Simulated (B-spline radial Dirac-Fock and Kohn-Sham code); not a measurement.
Ionisation of each subshell: U⁵¹⁺

System: uranium as U⁵¹⁺, [Kr] 4d5; nuclear rms radius 5.8571 fm (A = 238).

Model: relaxed Dirac-Fock hole states (ΔSCF) with Breit and QED corrections and a finite nucleus. Program: an atomic code on a B-spline grid. No correlation. Energies are counted from the vacuum level.

All terms are in eV, carry their sign (relaxation lowers the binding energy) and add up to the binding energy; ⟨r⟩ is the mean radius of the orbital in the initial state.

```tsv
subshell	−ε (Koopmans)	relaxation	Breit	self-energy	vacuum polarisation	binding energy	⟨r⟩ (bohr)
1s	119055.6	-69.82	-482.20	-341.29	85.15	118247.5	0.014
2s	24545.8	-29.15	-61.15	-55.82	13.41	24413.1	0.056
2p1/2	23738.2	-34.67	-99.78	-4.88	1.56	23600.4	0.046
2p3/2	19904.2	-28.95	-54.00	-5.13	-0.40	19815.7	0.056
3s	8153.5	-7.96	-13.18	-13.43	3.21	8122.1	0.146
3p1/2	7793.7	-9.04	-21.37	-1.53	0.42	7762.1	0.137
3p3/2	6878.2	-7.29	-11.19	-1.43	-0.12	6858.2	0.154
3d3/2	6320.0	-9.62	-9.65	0.83	-0.14	6301.4	0.133
3d5/2	6134.9	-8.91	-6.59	0.36	-0.13	6119.6	0.138
4s	3709.0	-1.28	-4.18	-4.28	1.03	3700.3	0.297
4p1/2	3540.5	-1.42	-6.60	-0.48	0.14	3532.1	0.292
4p3/2	3246.7	-1.13	-3.40	-0.46	-0.04	3241.7	0.318
4d	2966.8	-1.24	-2.18	0.16	-0.04	2963.5	0.313
```

For the deepest level, K (1s), the Breit terms make up -0.408 % of the binding energy, QED -0.217 % and orbital relaxation -0.059 %.

Spin-orbit splittings: 2p 3784.7 eV, 3p 903.9 eV, 3d 181.8 eV, 4p 290.5 eV.

Going to the tabulated ground configuration of the next ion removes an electron from N4,5 (4d), computed at 2963.5 eV. NIST lists 2938 ± 4 eV as the ionisation energy of this species (theoretical), -25.50 eV from the computed value. Where a p, d or f shell is open in either ion the computed value averages over both j values and all terms, while the table refers to the lowest levels; that difference holds spin-orbit splitting (largest in heavy or highly charged ions), term energies where several electrons share open shells, and correlation, and it can reach 10 % or more.
